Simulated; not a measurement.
Calculated with an electronic-structure code (gas phase, PBE0-D4/def2-TZVP geometries, no zero-point term in ΔE). CBS: MP2 limit from def2 TZ/QZ plus the TZ coupled-cluster correction, frozen cores. This one scheme is used for every species. Functionals use def2-TZVPP. For Se outer-core shells are correlated without core-valence functions, which leaves a few kJ/mol of doubt a bond. Scalar relativity is left out up to krypton. Each species was taken in one conformer, which may not be the lowest.

Consider the ligand exchange at a B–O bond: `OCOB[SeH]` + NH₃ → `NB[SeH]` + `OCO`.

| level | ΔE (kJ/mol) |
| --- | --- |
| PBE0 | -10.4 |
| SCS-MP2/def2-QZVPP | -3.8 |

Problem. What does CCSD(T)/CBS give? (Best estimate.)

Solution. Computed: -2.4 kJ/mol. The listed levels differ from it by -8.0, -1.4 kJ/mol.

Largest T1 diagnostic among the species: 0.012.

The D4 term adds +4.8 kJ/mol with B3LYP and +2.9 kJ/mol with PBE0; it sums over pairs of atoms, weighted by their polarisabilities, and B3LYP, whose exchange is more repulsive, gets the larger term. In def2-TZVPP, CCSD(T) changes the Hartree–Fock value by +5.2 kJ/mol (the triples alone add +1.9 kJ/mol) and MP2 changes it by +3.8 kJ/mol.

B3LYP here is the variant with VWN-RPA as its local correlation; programs differ in this.

CCSD(T)/CBS has its own doubt, a few kJ/mol and more with outer-core shells, so smaller differences from it don't rank the levels.

Wall-clock times of runs on species here (4 to 10 atoms): PBE0-D4/def2-TZVPP single point (4 runs), 0.46 to 2.6 s each on 2 to 4 threads; PBE0-D4/def2-TZVP vibrational analysis (2 runs), 7.5 to 86 s each on 2 threads. They ran on various AMD EPYC, Arm Neoverse and Intel Xeon processors. The hosts were shared, so the times are rough. The program was a development build.
